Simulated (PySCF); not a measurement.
# Computed structure and properties of [Tl(NC)4]−

System: [Tl(NC)4]− (singlet); start: template (Td). Method: PySCF 2.14.0, RKS PBE0, Tl def2-SVP with ECP60, N def2-SVP, C def2-SVP; non-relativistic Hamiltonian with scalar-relativistic core potentials where named; density fitting; no spin-orbit coupling.

Input of the relaxation:

```python
mol = gto.M(atom='''
Tl     0.00000    -0.00000     0.00000
N      1.22960     1.22960     1.22960
C      1.91090     1.91090     1.91090
N     -1.22960    -1.22960     1.22960
C     -1.91090    -1.91090     1.91090
N      1.22960    -1.22960    -1.22960
C      1.91090    -1.91090    -1.91090
N     -1.22960     1.22960    -1.22960
C     -1.91090     1.91090    -1.91090''',
    basis={'Tl': 'def2-SVP', 'N': 'def2-SVP', 'C': 'def2-SVP'},
    ecp={'Tl': 'def2-SVP'},
    charge=-1, spin=0)
mf = dft.RKS(mol, xc='PBE0')
mf.grids.atom_grid = (50, 194)
mf = mf.density_fit()  # fitting sets: Tl def2-universal-JKFIT, N def2-universal-JKFIT, C def2-universal-JKFIT
mf.conv_tol = 1e-08; mf.max_cycle = 55
mf.kernel(dm0)  # dm0: converged density of the start geometry
# quasi-Newton relaxation in Cartesian coordinates to a largest gradient under 0.00045 Eh/bohr, steps kept in the point group
```

Run from Python with OMP_NUM_THREADS=4; the lines above give its settings. Where DIIS fails, smearing, a level shift and second-order steps follow.
It took 32 s on 4 threads of Intel(R) Xeon(R) Processor @ 2.50GHz (Skylake/Cascade Lake), on a shared host, from the converged density of the start.

Course of the relaxation:

| step | energy above end (eV) | largest force component within the symmetry (eV/Å) |
| --- | --- | --- |
| 0 | 0.0135 | 0.388 |
| 1 | 0.0053 | 0.296 |
| 2 | 0.0000 | 0.005 |

Relaxed geometry (Td):

```xyz
9

Tl    0.0000    0.0000    0.0000
N     1.2406    1.2406    1.2406
C     1.9200    1.9200    1.9200
N    -1.2406   -1.2406    1.2406
C    -1.9200   -1.9200    1.9200
N     1.2406   -1.2406   -1.2406
C     1.9200   -1.9200   -1.9200
N    -1.2406    1.2406   -1.2406
C    -1.9200    1.9200   -1.9200
```

```tsv
contact	Å
Tl1–N2 (NC)	2.149
Tl1–N4 (NC)	2.149
Tl1–N6 (NC)	2.149
Tl1–N8 (NC)	2.149
```

On the finer grid (75, 302):

| Property | Result |
| --- | --- |
| HOMO | -5.13 eV |
| LUMO | 1.09 eV |
| Dipole about the centre of mass | 0.00 D |
| Set of Mulliken populations of Tl1 outside the core potential | s 2.83, p 7.15, d 10.10 |
| D3(BJ) dispersion energy (not in the energies) | -0.255 eV |

```json
{"atom": "Tl1", "Mulliken (e)": "0.93", "Löwdin (e)": "0.38", "spin (e)": "0.00"}
{"atom": "N2", "Mulliken (e)": "-0.24", "Löwdin (e)": "-0.15", "spin (e)": "0.00"}
{"atom": "C3", "Mulliken (e)": "-0.24", "Löwdin (e)": "-0.19", "spin (e)": "0.00"}
{"atom": "N4", "Mulliken (e)": "-0.24", "Löwdin (e)": "-0.15", "spin (e)": "0.00"}
{"atom": "C5", "Mulliken (e)": "-0.24", "Löwdin (e)": "-0.19", "spin (e)": "0.00"}
{"atom": "N6", "Mulliken (e)": "-0.24", "Löwdin (e)": "-0.15", "spin (e)": "0.00"}
{"atom": "C7", "Mulliken (e)": "-0.24", "Löwdin (e)": "-0.19", "spin (e)": "0.00"}
{"atom": "N8", "Mulliken (e)": "-0.24", "Löwdin (e)": "-0.15", "spin (e)": "0.00"}
{"atom": "C9", "Mulliken (e)": "-0.24", "Löwdin (e)": "-0.19", "spin (e)": "0.00"}
```

On the grid (50, 194), as all that follows. Harmonic modes: a minimum within the noise of the softest modes; lowest 56 cm⁻¹ (negative: unstable), highest 2225 cm⁻¹, zero-point energy 0.745 eV.

Taking off one NC (charge -1, singlet; the rest: singlet) in vacuum, both parts rigid, costs 4.62 eV; the small basis without counterpoise inflates it.

Rigid scan of NC along the line from its metal, all other atoms held (where the atom bridges, its other bond changes as well):

distance to N2 (Å), energy (eV) and a bar:
```
     1.85      0.908 ###########
     1.95      0.342 ####
     2.05      0.073 #
     2.15      0.000 
     2.25      0.054 #
     2.35      0.188 ##
     2.55      0.577 #######
     2.85      1.225 ##############
     3.25      1.952 #######################
     3.75      2.573 ##############################
```

One start shape was tried, so this needn't be the lowest isomer.
